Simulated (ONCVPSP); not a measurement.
**Logarithmic derivatives: lawrencium, ONCV**

Lr, optimised norm-conserving Vanderbilt (ONCV), made with ONCVPSP 4.0.1 (PBE, scalar-relativistic). Core [Xe] 4f14 5d10, reference 5f14 6s2 6p6 7s2 7p1. Waves: 6s+7s: rc 2.20 bohr, ncon 4, nbas 8, qcut 6.1 1/bohr, 2 projectors; 6p+7p: rc 2.05 bohr, ncon 3, nbas 8, qcut 6 1/bohr, 2 projectors; d scattering state at 0.02 Ha: rc 2.30 bohr, ncon 4, nbas 9, qcut 3.8 1/bohr, 1 projector; 5f: rc 1.30 bohr, ncon 4, nbas 9, qcut 15.1 1/bohr, 2 projectors, debl 1.1 Ha. Local part: polynomial inside 0.85 bohr (lpopt 3, dvloc0 0 Ha). Core correction: polynomial model core, fcfact 0.55.

In the d channel the program set the typed energies aside and used 0.050 Ha.

The phase is arctan(r·R′/R) of the radial function R(r), unwrapped; energies in Ha, scanned from -4 to 5 Ha. A pole is an energy at which the radial function vanishes at the test radius. The pseudo phase is shifted by a multiple of π to meet the all-electron one at the reference energy, and phase errors are pseudo minus all-electron; the curves can meet again beyond the range given. Levels narrower than the energy grid can be missing from the lists of poles. Where the grid stepped over a known ghost or core level, its pole and its step of π were put in at the level’s energy.

Problem. For each channel, where are the poles, and over which energies does the pseudopotential scatter like the atom?

Solution.

| channel | radius (bohr) | reference energy (Ha) | poles, all-electron | poles, pseudo | unbroken range about the reference energy with phases within 0.05 rad | phase error 1 Ha above the reference energy (rad) |
| --- | --- | --- | --- | --- | --- | --- |
| s | 2.24 | -0.24 | -2.62, 2.76 | -2.62, 2.68 | below 4.1 | -0.001 |
| p | 2.08 | -0.07 | -0.64 | -3.85, -0.64 | above -3.8 | -0.000 |
| d | 2.33 | 0.05 | 0.90 | -1.41, 0.90 | -1.3 to 2.5 | +0.003 |
| f | 1.32 | -0.53 | 0.63 | 0.63 | the whole range | -0.000 |

Note: ghosts flagged at negative energy: s at -282.3 eV, p at -104.7 eV, d at -38.6 eV; no localised positive-energy state flagged. A true bound ghost makes a file unfit for plane-wave use.

Phases in the s channel:

| E (Ha) | all-electron | pseudo |
| --- | --- | --- |
| -3.98 | 1.330 | 1.330 |
| -3.74 | 1.310 | 1.310 |
| -3.50 | 1.280 | 1.280 |
| -3.26 | 1.225 | 1.225 |
| -3.02 | 1.065 | 1.064 |
| -2.78 | -0.948 | -0.948 |
| -2.54 | -1.646 | -1.646 |
| -2.30 | -1.750 | -1.750 |
| -2.06 | -1.806 | -1.806 |
| -1.82 | -1.853 | -1.853 |
| -1.58 | -1.902 | -1.902 |
| -1.34 | -1.960 | -1.960 |
| -1.10 | -2.037 | -2.037 |
| -0.86 | -2.147 | -2.148 |
| -0.62 | -2.322 | -2.322 |
| -0.38 | -2.619 | -2.619 |
| -0.14 | -3.100 | -3.100 |
| 0.10 | -3.643 | -3.643 |
| 0.34 | -4.022 | -4.023 |
| 0.58 | -4.243 | -4.244 |
| 0.82 | -4.377 | -4.378 |
| 1.06 | -4.465 | -4.467 |
| 1.30 | -4.527 | -4.529 |
| 1.54 | -4.574 | -4.576 |
| 1.78 | -4.611 | -4.614 |
| 2.02 | -4.641 | -4.644 |
| 2.26 | -4.667 | -4.671 |
| 2.50 | -4.690 | -4.695 |
| 2.74 | -4.711 | -4.718 |
| 2.98 | -4.730 | -4.740 |
| 3.22 | -4.750 | -4.763 |
| 3.46 | -4.769 | -4.787 |
| 3.70 | -4.790 | -4.816 |
| 3.94 | -4.812 | -4.851 |
| 4.18 | -4.838 | -4.899 |
| 4.42 | -4.869 | -4.974 |
| 4.66 | -4.907 | -5.116 |
| 4.90 | -4.958 | -5.494 |

Run time: the ONCVPSP run behind this took 8.9 s of wall time on one thread (processor not recorded).
